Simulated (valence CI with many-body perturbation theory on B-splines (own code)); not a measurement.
Mc C: what each term of the Hamiltonian does

Computed by relativistic CI+MBPT: six valence electrons over a frozen Dirac-Fock core [Ne], radial functions for each j: 9 s, 9 p, 8 d, 6 f, 3 g, 1 h, with the one-electron correlation potential Σ1, the two-electron term Σ2, the three-electron term Σ3, Breit, model QED; selected CI, second order for the rest, scaled by the run's own slope (own B-spline code, finite nucleus).

The last digits are not significant, and no measured levels were compared; by estimate large intervals hold to a few tenths of a per cent, small ones and those within an open d or f shell to about a per cent. Among the levels kept, up to 1800 cm⁻¹ of a level comes from second order outside the variational space, and about a tenth of that is noise between levels of different J, which matters for small intervals. The start configuration was taken from a lighter ion of the sequence.

Each rung adds one term. CI alone is the Dirac-Coulomb CI over the frozen core; QED comes last and gives the full result, which names the levels. Energies are above (3s^2 3p1/2^2 3p3/2^2) J=2 on the same rung, in Ry.

Levels are named by their leading jj configuration (3d3/2^4 stands for four electrons in 3d with j = 3/2), which in mixed levels can hold well under half, so a name can repeat and another be missing.

```csv
Level,CI alone
(3s^2 3p1/2^2 3p3/2^2) J=0,2.44
(3s^2 3p1/2^2 3p3/2 3d3/2) J=2,31.51
(3s^2 3p1/2^2 3p3/2 3d3/2) J=3,32.78
(3s^2 3p1/2^2 3p3/2 3d3/2) J=1,32.69
(3s^2 3p1/2^2 3p3/2 3d3/2) J=0,32.57
(3s^2 3p1/2^2 3d3/2^2) J=2,64.38
(3s^2 3p1/2^2 3d3/2^2) J=0,67.53
(3s^2 3p1/2^2 3p3/2 3d5/2) J=4,77.28
(3s^2 3p1/2^2 3p3/2 3d5/2) J=2,78.47
(3s^2 3p1/2^2 3p3/2 3d5/2) J=3,80.71
(3s^2 3p1/2^2 3p3/2 3d5/2) J=1,82.07
(3s^2 3p1/2^2 3d3/2 3d5/2) J=3,110.94
(3s^2 3p1/2^2 3d3/2 3d5/2) J=2,112.27
(3s^2 3p1/2^2 3d3/2 3d5/2) J=4,112.95
(3s^2 3p1/2^2 3d3/2 3d5/2) J=1,112.88
(3s^2 3p1/2^2 3d5/2^2) J=4,158.58
```

Question: What do these energies become with core correlation, Breit and QED?

Answer: (3s^2 3p1/2^2 3p3/2^2) J=0 2.62 (+0.183); (3s^2 3p1/2^2 3p3/2 3d3/2) J=2 30.95 (-0.558); (3s^2 3p1/2^2 3p3/2 3d3/2) J=3 32.05 (-0.723); (3s^2 3p1/2^2 3p3/2 3d3/2) J=1 32.17 (-0.518); (3s^2 3p1/2^2 3p3/2 3d3/2) J=0 32.26 (-0.307); (3s^2 3p1/2^2 3d3/2^2) J=2 63.28 (-1.107); (3s^2 3p1/2^2 3d3/2^2) J=0 66.78 (-0.752); (3s^2 3p1/2^2 3p3/2 3d5/2) J=4 75.91 (-1.375); (3s^2 3p1/2^2 3p3/2 3d5/2) J=2 77.21 (-1.259); (3s^2 3p1/2^2 3p3/2 3d5/2) J=3 79.34 (-1.371); (3s^2 3p1/2^2 3p3/2 3d5/2) J=1 80.95 (-1.116); (3s^2 3p1/2^2 3d3/2 3d5/2) J=3 109.07 (-1.869); (3s^2 3p1/2^2 3d3/2 3d5/2) J=2 110.46 (-1.814); (3s^2 3p1/2^2 3d3/2 3d5/2) J=4 110.80 (-2.146); (3s^2 3p1/2^2 3d3/2 3d5/2) J=1 111.35 (-1.526); (3s^2 3p1/2^2 3d5/2^2) J=4 155.89 (-2.690).

Question: How does the ionisation energy move along the ladder, and which term matters most?

Answer: CI alone 16957, + Σ1 16958, + Σ2 16958, + Σ3 16957, + Breit 16937, + QED 16930 eV. The largest step is Breit, -20 eV.

The calculation behind this took 5.7 min on one thread of Intel Xeon at 2.3 GHz. The host was shared with other jobs.
